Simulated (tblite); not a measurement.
Parent: `[SiH3:1][CH2:2][Si@@H:3]1[CH2:4][CH2:5][NH:6]1` with Si1–C2–Si3–C4 39°, C2–Si3–C4–C5 -118°, Si3–C4–C5–N6 8°, C4–C5–N6–Si3 -10°, C2–Si3–N6–C5 127°, C3H11NSi2.

Computed geometry: GFN2-xTB, gas phase. One conformer each, not checked by frequencies here.

```tsv
coordinate of the parent	value
Si1–C2	1.898 Å
C2–Si3	1.894 Å
Si3–C4	1.910 Å
C4–C5	1.532 Å
C5–N6	1.455 Å
Si3–N6	1.720 Å
Si1–C2–Si3	116.0°
C2–Si3–C4	121.9°
C2–Si3–N6	114.6°
C4–Si3–N6	76.0°
Si3–C4–C5	87.8°
C4–C5–N6	97.1°
Si3–N6–C5	98.0°
```

Q: How does the shared frame change in `[CH3:1][CH2:2][O:3][Si@:4]1([CH2:5][SiH3:6])[CH2:7][CH2:8][NH:9]1` with C1–C2–O3–Si4 74°, C2–O3–Si4–C5 37°, O3–Si4–C5–Si6 -80°, O3–Si4–C7–C8 -109°, Si4–C7–C8–N9 8°, C7–C8–N9–Si4 -9°, O3–Si4–N9–C8 127°, C5H15NOSi2? Atoms pair as Si1 = Si6, C2 = C5, Si3 = Si4, C4 = C7, C5 = C8, N6 = N9 (parent first).

A: 
```
    parent    relative  value in the relative  change
    Si1–C2      Si6–C5                1.898 Å   0.000
    C2–Si3      C5–Si4                1.907 Å  +0.013
    Si3–C4      Si4–C7                1.911 Å  +0.001
     C4–C5       C7–C8                1.531 Å  -0.001
     C5–N6       C8–N9                1.452 Å  -0.003
    Si3–N6      Si4–N9                1.714 Å  -0.006
Si1–C2–Si3  Si6–C5–Si4                 116.9°    +0.9
 C2–Si3–C4   C5–Si4–C7                 115.1°    -6.8
 C2–Si3–N6   C5–Si4–N9                 119.8°    +5.2
 C4–Si3–N6   C7–Si4–N9                  76.2°    +0.2
 Si3–C4–C5   Si4–C7–C8                  87.3°    -0.5
  C4–C5–N6    C7–C8–N9                  97.5°    +0.4
 Si3–N6–C5   Si4–N9–C8                  97.8°    -0.2
```

Of the parent's bonds, C2–Si3 changes most (+0.013 Å). Bonds of the relative outside the shared frame: C1–C2 1.521, C2–O3 1.396, O3–Si4 1.622 Å. Point group C1 → C1.

Q: How does the shared frame change in `[CH3:1][C:2](=[O:3])[Si@:4]1([CH2:5][SiH3:6])[CH2:7][CH2:8][NH:9]1` with C1–C2–Si4–C5 -177°, C2–Si4–C5–Si6 -66°, C2–Si4–C7–C8 -115°, Si4–C7–C8–N9 10°, C7–C8–N9–Si4 -11°, C2–Si4–N9–C8 126°, C5H13NOSi2? Atoms pair as Si1 = Si6, C2 = C5, Si3 = Si4, C4 = C7, C5 = C8, N6 = N9 (parent first).

A: 
```csv
parent,relative,value in the relative,change
Si1–C2,Si6–C5,1.907 Å,+0.009
C2–Si3,C5–Si4,1.896 Å,+0.002
Si3–C4,Si4–C7,1.916 Å,+0.006
C4–C5,C7–C8,1.531 Å,-0.001
C5–N6,C8–N9,1.456 Å,+0.001
Si3–N6,Si4–N9,1.732 Å,+0.012
Si1–C2–Si3,Si6–C5–Si4,114.2°,-1.8
C2–Si3–C4,C5–Si4–C7,117.0°,-4.9
C2–Si3–N6,C5–Si4–N9,122.8°,+8.2
C4–Si3–N6,C7–Si4–N9,75.7°,-0.3
Si3–C4–C5,Si4–C7–C8,87.8°,0.0
C4–C5–N6,C7–C8–N9,97.3°,+0.2
Si3–N6–C5,Si4–N9–C8,97.7°,-0.3
```

Of the parent's bonds, Si3–N6 changes most (+0.012 Å). Bonds of the relative outside the shared frame: C1–C2 1.502, C2=O3 1.210, C2–Si4 1.927 Å. Point group C1 → C1.

Q: How does the shared frame change in `[F:1][CH2:2][Si@:3]1([CH2:4][SiH3:5])[CH2:6][CH2:7][NH:8]1` with F1–C2–Si3–C4 23°, C2–Si3–C4–Si5 64°, C2–Si3–C6–C7 -113°, Si3–C6–C7–N8 8°, C6–C7–N8–Si3 -10°, C2–Si3–N8–C7 124°, C4H12FNSi2? Atoms pair as Si1 = Si5, C2 = C4, Si3 = Si3, C4 = C6, C5 = C7, N6 = N8 (parent first).

A: 
| parent | relative | value in the relative | change |
| --- | --- | --- | --- |
| Si1–C2 | Si5–C4 | 1.902 Å | +0.004 |
| C2–Si3 | C4–Si3 | 1.898 Å | +0.004 |
| Si3–C4 | Si3–C6 | 1.917 Å | +0.007 |
| C4–C5 | C6–C7 | 1.532 Å | 0.000 |
| C5–N6 | C7–N8 | 1.456 Å | +0.001 |
| Si3–N6 | Si3–N8 | 1.724 Å | +0.004 |
| Si1–C2–Si3 | Si5–C4–Si3 | 113.6° | -2.4 |
| C2–Si3–C4 | C4–Si3–C6 | 118.2° | -3.7 |
| C2–Si3–N6 | C4–Si3–N8 | 121.4° | +6.8 |
| C4–Si3–N6 | C6–Si3–N8 | 75.9° | -0.1 |
| Si3–C4–C5 | Si3–C6–C7 | 87.7° | -0.1 |
| C4–C5–N6 | C6–C7–N8 | 97.3° | +0.2 |
| Si3–N6–C5 | Si3–N8–C7 | 97.9° | -0.1 |

Of the parent's bonds, Si3–C4 changes most (+0.007 Å). Bonds of the relative outside the shared frame: F1–C2 1.382, C2–Si3 1.922 Å. Point group C1 → C1.

Q: How does the shared frame change in `[CH2:1]=[N:2][Si@@:3]1([CH2:4][SiH3:5])[CH2:6][CH2:7][NH:8]1` with C1–N2–Si3–C4 3°, N2–Si3–C4–Si5 -74°, C4H12N2Si2? Atoms pair as Si1 = Si5, C2 = C4, Si3 = Si3, C4 = C6, C5 = C7, N6 = N8 (parent first).

A: 
| parent | relative | value in the relative | change |
| --- | --- | --- | --- |
| Si1–C2 | Si5–C4 | 1.894 Å | -0.004 |
| C2–Si3 | C4–Si3 | 1.897 Å | +0.003 |
| Si3–C4 | Si3–C6 | 1.906 Å | -0.004 |
| C4–C5 | C6–C7 | 1.530 Å | -0.002 |
| C5–N6 | C7–N8 | 1.454 Å | -0.001 |
| Si3–N6 | Si3–N8 | 1.721 Å | +0.001 |
| Si1–C2–Si3 | Si5–C4–Si3 | 113.1° | -2.9 |
| C2–Si3–C4 | C4–Si3–C6 | 122.0° | +0.1 |
| C2–Si3–N6 | C4–Si3–N8 | 114.1° | -0.5 |
| C4–Si3–N6 | C6–Si3–N8 | 76.4° | +0.4 |
| Si3–C4–C5 | Si3–C6–C7 | 87.6° | -0.2 |
| C4–C5–N6 | C6–C7–N8 | 97.8° | +0.7 |
| Si3–N6–C5 | Si3–N8–C7 | 97.5° | -0.5 |

Of the parent's bonds, Si1–C2, C2–Si3 and Si3–C4 change most and about equally (-0.004 to +0.003 Å). Bonds of the relative outside the shared frame: C1=N2 1.249, N2–Si3 1.738 Å. Point group C1 → C1.

Q: How does the shared frame change in `[CH3:1][C:2]#[C:3][Si@@:4]1([CH2:5][SiH3:6])[CH2:7][CH2:8][NH:9]1` with C3–Si4–C5–Si6 -169°, C3–Si4–C7–C8 108°, Si4–C7–C8–N9 8°, C7–C8–N9–Si4 -9°, C3–Si4–N9–C8 -102°, C6H13NSi2? Atoms pair as Si1 = Si6, C2 = C5, Si3 = Si4, C4 = C7, C5 = C8, N6 = N9 (parent first).

A: 
```
    parent    relative  value in the relative  change
    Si1–C2      Si6–C5                1.896 Å  -0.002
    C2–Si3      C5–Si4                1.897 Å  +0.003
    Si3–C4      Si4–C7                1.912 Å  +0.002
     C4–C5       C7–C8                1.531 Å  -0.001
     C5–N6       C8–N9                1.453 Å  -0.002
    Si3–N6      Si4–N9                1.723 Å  +0.003
Si1–C2–Si3  Si6–C5–Si4                 115.7°    -0.3
 C2–Si3–C4   C5–Si4–C7                 122.6°    +0.7
 C2–Si3–N6   C5–Si4–N9                 115.3°    +0.7
 C4–Si3–N6   C7–Si4–N9                  75.9°    -0.1
 Si3–C4–C5   Si4–C7–C8                  87.8°     0.0
  C4–C5–N6    C7–C8–N9                  97.3°    +0.2
 Si3–N6–C5   Si4–N9–C8                  98.0°     0.0
```

No shared bond changes by more than 0.004 Å. Bonds of the relative outside the shared frame: C1–C2 1.446, C2≡C3 1.206, C3–Si4 1.857 Å. Point group C1 → C1.

Cost: 6 timed runs behind this (GFN2-xTB geometry optimisation; inputs of 17 to 24 atoms) needed 1.9 to 3.9 s of wall time each (median 3 s), on one thread of Arm Neoverse N1. The hosts were shared with other jobs, which can slow a run.
